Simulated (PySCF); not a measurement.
Al(H)2(F)(OMe2) (C2H8AlFO), SMILES COC.[F][AlH2] (of its parts, which are bonded in the computed structure), neutral, multiplicity 1.

Geometry optimised at ωB97X-D3(BJ)/def2-SVP. The structure was generated by enumeration; whether it is a known compound was not checked.

The numbers are results of PySCF 2.14.0 with TDDFT-CAM-B3LYP/def2-SVPD, not measurements.

Vertical excitations. The molecule is in vacuum.

Give excitation energies, oscillator strengths and character. (Estimate from the structure and the level; the computed values follow.)


```
state  energy (eV)  λ (nm)      f                                                                   main pairs
-----  -----------  ------  -----  ---------------------------------------------------------------------------
S1            6.84     181  0.006                            HOMO→LUMO+1 61 %, HOMO→LUMO 23 %, HOMO→LUMO+4 9 %
S2            7.36     168  0.095          HOMO→LUMO 42 %, HOMO→LUMO+1 19 %, HOMO→LUMO+2 16 %, HOMO→LUMO+3 9 %
S3            7.55     164  0.008                                             HOMO→LUMO+2 55 %, HOMO→LUMO 23 %
S4            8.39     148  0.046       HOMO→LUMO+3 29 %, HOMO−2→LUMO 15 %, HOMO→LUMO+4 15 %, HOMO−1→LUMO 13 %
S5            8.51     146  0.007                                           HOMO→LUMO+3 41 %, HOMO→LUMO+5 26 %
S6            8.72     142  0.160                         HOMO→LUMO+4 41 %, HOMO−1→LUMO 23 %, HOMO→LUMO+5 11 %
S7            8.73     142  0.020        HOMO→LUMO+5 31 %, HOMO→LUMO+2 22 %, HOMO→LUMO+4 18 %, HOMO→LUMO+3 6 %
S8            8.92     139  0.263                       HOMO−1→LUMO+1 27 %, HOMO→LUMO+6 26 %, HOMO−2→LUMO 19 %
S9            9.05     137  0.039                       HOMO→LUMO+6 35 %, HOMO−1→LUMO+1 29 %, HOMO→LUMO+7 11 %
S10           9.15     135  0.089  HOMO−1→LUMO 22 %, HOMO−1→LUMO+2 20 %, HOMO−2→LUMO+3 11 %, HOMO−2→LUMO+2 8 %
T1            6.35     195      0                           HOMO→LUMO+1 59 %, HOMO→LUMO 16 %, HOMO→LUMO+4 12 %
T2            6.94     179      0           HOMO→LUMO+2 37 %, HOMO→LUMO+5 30 %, HOMO→LUMO+3 9 %, HOMO→LUMO 7 %
T3            7.31     170      0                           HOMO→LUMO 53 %, HOMO→LUMO+2 17 %, HOMO→LUMO+1 16 %
T4            7.70     161      0       HOMO→LUMO+5 12 %, HOMO→LUMO+6 11 %, HOMO→LUMO+7 11 %, HOMO→LUMO+4 10 %
```
Triplets are in the Tamm–Dancoff approximation, which puts them higher than full response would, so one can lie above its singlet here.
